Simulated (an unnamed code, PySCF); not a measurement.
System: CH₃F₃Si (charge 0, singlet). SMILES: C[Si](F)(F)F
Geometry: optimised at B3LYP-D3(BJ)/def2-TZVP (unnamed code).

PBE beside other levels, property by property. Cores are frozen in the correlated levels unless marked. Open shells are spin-unrestricted. No spin-orbit coupling. Non-relativistic. CBS(X,Y): correlation extrapolated as X^-3; Hartree-Fock from the larger set (for Q and 5 zeta extrapolated as (X+1)exp(-9√X)). The bracket is a focal-point correction in the basis named. Rows marked 298 K are enthalpies with B3LYP-D3(BJ) harmonic zero-point and thermal terms. Atomisation energies are electronic, to ground-state atoms; the column to compare with has the core term from cc-pwCVTZ added, other frozen-core levels have none. Frequencies are from the unnamed code or PySCF. The coupled-cluster column (unnamed code) is a level with limits of its own: (a) RI-MP2/CBS(cc-pV(T+d)Z,cc-pV(Q+d)Z)+[CCSD(T)-MP2]/cc-pV(T+d)Z; (b) CCSD(T)/CBS(cc-pV(Q+d)Z,cc-pV(5+d)Z).

| property | PBE/def2-TZVPD (unnamed code) | r2SCAN-D4/def2-TZVPD (unnamed code + dftd4) | B3LYP-D3(BJ)/def2-TZVPD (unnamed code + dftd3) | CCSD(T)/cc-pV(T+d)Z (unnamed code) | coupled cluster |
|---|---|---|---|---|---|
| F-Si bond dissociation enthalpy, 298 K, to C[Si](F)F + F atom (kcal/mol) | 159.7 | 160.5 | 159.0 | 162.8 | 167.6 (b) |
| atomisation energy (kcal/mol) | 818.8 | 816.7 | 808.8 | 797.0 | 823.7 (b) |
| C-H bond dissociation enthalpy, 298 K, to [CH2][Si](F)(F)F + H atom (kcal/mol) | 100.2 | 98.4 | 101.4 | 101.8 | 103.0 (b) |
| C-Si bond dissociation enthalpy, 298 K, to [CH3] (CH3) + F[Si](F)F (kcal/mol) | 96.2 | 95.1 | 97.4 | 101.3 | 103.5 (a) |

As the rows show:
- F-Si bond dissociation enthalpy, 298 K, to C[Si](F)F + F atom: PBE lies 7.9 kcal/mol below coupled cluster.
- atomisation energy: PBE lies 4.9 kcal/mol below coupled cluster.
- C-H bond dissociation enthalpy, 298 K, to [CH2][Si](F)(F)F + H atom: PBE lies 2.8 kcal/mol below coupled cluster.
- C-Si bond dissociation enthalpy, 298 K, to [CH3] (CH3) + F[Si](F)F: PBE lies 7.3 kcal/mol below coupled cluster.
